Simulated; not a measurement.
Task: Method: scalar-relativistic Kohn-Sham, BLYP, spin-polarised, spherical densities, point nucleus; open shells are filled with parallel spins first (spin-orbit coupling, left out, can overturn this in heavy ions); computed with a radial shooting solver on a logarithmic mesh with Libxc functionals. Each species is in its NIST ground configuration. Rank Po, Se, O, Te, S by Delta-SCF ionisation energy (eV), largest first.

Result: O 13.814, S 10.287, Se 9.627, Te 8.732, Po 8.321.

Cost: 10 timed runs behind this took 0.08 to 0.27 s of wall time each (median 0.19 s), on one thread (processor not recorded).
